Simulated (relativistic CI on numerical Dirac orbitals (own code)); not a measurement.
Sensitivity of the levels of Rf⁶⁺ to α and to the nuclear radius

Calculated at this level of theory: Dirac-Coulomb-Breit CI, orbitals from a KLI potential per configuration, derivatives by finite differences, unscaled Slater integrals, QED left out (own radial code, finite nucleus).

Configurations in the expansion (outside the closed core [Xe] 4f14 5d10): 5f¹²6s²6p⁶, 5f¹⁴6s²6p⁴, 5f¹³6s²6p⁵, 5f¹¹6s²6p⁶6d, 5f¹¹6s²6p⁶7s, 5f¹¹6s²6p⁶7p, 5f¹²6s6p⁶6d, 5f¹⁴6p⁶. Levels of other configurations are missing.

With x = (α/α₀)² − 1 an excitation energy changes as ω = ω₀ + qx; K = 2q/ω₀ is the relative enhancement. Terms are leading LS components, so labels can repeat. The field-shift factor is F = δν/δ⟨r²⟩ for the transition from the lowest level.

Lowest level 5f¹²6s²6p⁶ ³H6.

| Level | ω₀ (cm⁻¹) | q (cm⁻¹) | K | F (GHz/fm²) |
| --- | --- | --- | --- | --- |
| 5f¹²6s²6p⁶ ³F4 | 4101.9 | -362.2 | -0.177 | -0.336 |
| 5f¹²6s²6p⁶ ¹D2 | 18681.4 | 1253 | 0.134 | 1.46 |
| 5f¹²6s²6p⁶ ³H5 | 22299.2 | 18520 | 1.66 | 10.7 |
| 5f¹²6s²6p⁶ ³F4 | 27066.7 | 18860 | 1.39 | 11.1 |
| 5f¹²6s²6p⁶ ³F3 | 28403.0 | 18870 | 1.33 | 10.5 |
| 5f¹²6s²6p⁶ ³P2 | 42766.1 | 18540 | 0.867 | 11.5 |
| 5f¹²6s²6p⁶ ³P0 | 42863.1 | 2529 | 0.118 | 4.19 |
| 5f¹²6s²6p⁶ ³H4 | 48580.5 | 37960 | 1.56 | 21.5 |
| 5f¹²6s²6p⁶ ¹I6 | 49277.5 | 15770 | 0.64 | 12.4 |
| 5f¹²6s²6p⁶ ³P1 | 53076.2 | 17140 | 0.646 | 11.8 |
| 5f¹²6s²6p⁶ ¹D2 | 64146.8 | 36440 | 1.14 | 18.7 |
| 5f¹³6s²6p⁵ ¹F3 | 68487.7 | 120100 | 3.51 | -73.9 |
| 5f¹³6s²6p⁵ ³F4 | 69232.0 | 120300 | 3.47 | -73.1 |
| 5f¹³6s²6p⁵ ³G5 | 70693.1 | 118100 | 3.34 | -71.4 |
| 5f¹³6s²6p⁵ ¹D2 | 85585.8 | 121400 | 2.84 | -72.1 |
| 5f¹³6s²6p⁵ ³F3 | 89411.4 | 137400 | 3.07 | -62.5 |
| 5f¹³6s²6p⁵ ³F2 | 96196.5 | 138900 | 2.89 | -62.8 |
| 5f¹²6s²6p⁶ ¹S0 | 100610.9 | 35310 | 0.702 | 21.8 |
| 5f¹³6s²6p⁵ ³G4 | 103850.3 | 138400 | 2.66 | -61.4 |
| 5f¹³6s²6p⁵ ³D1 | 103926.1 | 138400 | 2.66 | -60.9 |
| 5f¹⁴6s²6p⁴ ³P2 | 151020.5 | 233200 | 3.09 | -135 |
| 5f¹⁴6s²6p⁴ ¹S0 | 174918.3 | 233300 | 2.67 | -150 |
| 5f¹¹6s²6p⁶6d ⁵G°6 | 214703.7 | -117700 | -1.1 | 157 |

At this charge configurations can still be misplaced by up to about 7 % of their energy. Terms inside the open d or f shell come out 10 to 20 % too wide with unscaled integrals. Levels and lines within the n = 5 or 6 shells can be off by up to 10 % or somewhat more, and those that change n by about 2 %, since core polarisation is missing. Levels that differ in their count of f electrons can be misplaced by several ten thousand cm⁻¹, since the correlation energy of f electrons is missing or only estimated; rates across such gaps can be off by orders of magnitude.
